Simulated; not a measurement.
The numbers below are computed, except where a source is named.
Rf XVI, 89 electrons, occupied as [Rn] 6d1 7s2 (not the ground configuration). Code: a radial shooting solver on a logarithmic mesh with Libxc functionals. Model: scalar-relativistic Kohn-Sham, BLYP, spin-polarised, spherical densities, point nucleus; open shells are filled with parallel spins first (spin-orbit coupling, left out, can overturn this in heavy ions).

Radial electron density D(r) = 4 pi r^2 rho(r):

r (bohr),D(r) (e/bohr),spin D(r)
0.001831,81.94,-0.0000589
0.002131,93.52,-0.0000667
0.002461,105.0,-0.0000744
0.002865,117.2,-0.0000830
0.003336,129.0,-0.0000920
0.003852,139.2,-0.000101
0.004485,148.2,-0.000112
0.005179,154.3,-0.000124
0.006029,157.7,-0.000141
0.007019,157.4,-0.000161
0.008106,154.0,-0.000183
0.009437,148.0,-0.000202
0.0109,141.5,-0.000196
0.01269,136.2,-0.000110
0.01477,135.5,0.000171
0.01706,141.1,0.000819
0.01986,154.5,0.00229
0.02293,172.8,0.00500
0.0267,193.5,0.0102
0.03083,208.4,0.0184
0.0359,213.0,0.0319
0.04179,204.3,0.0510
0.04826,187.8,0.0735
0.05618,172.4,0.0983
0.06489,169.7,0.116
0.07554,182.7,0.117
0.08794,202.1,0.0939
0.1016,209.3,0.0520
0.1182,193.7,0.00875
0.1365,163.5,0.00175
0.159,138.2,0.0551
0.1836,136.7,0.146
0.2137,151.8,0.212
0.2488,157.7,0.177
0.2873,138.7,0.0648
0.3345,102.2,-0.00313
0.3863,73.47,0.0995
0.4497,59.79,0.333
0.5236,54.42,0.447
0.6046,46.36,0.287
0.7039,34.44,0.0221
0.8129,25.26,0.0556
0.9464,19.41,0.530
1.102,14.86,1.09
1.272,10.51,1.24
1.481,6.585,0.926
1.711,3.886,0.485
1.991,1.885,0.163
2.3,0.7213,0.0370
2.677,0.1761,0.00417
3.117,0.02601,0.000121
3.6,0.002423,-0.0000198
4.191,0.0001021,-0.00000190

D(r) has 4 maxima, at r = 0.00643, 0.0350, 0.0999, 0.241 bohr, and minima at 0.0140, 0.0618, 0.172 bohr, inside which lie 1.79, 10.62, 30.01 electrons.

Run time: the run behind this needed 0.39 s on one thread of Intel Xeon Platinum 8375C. The host was shared, so the time is rough.
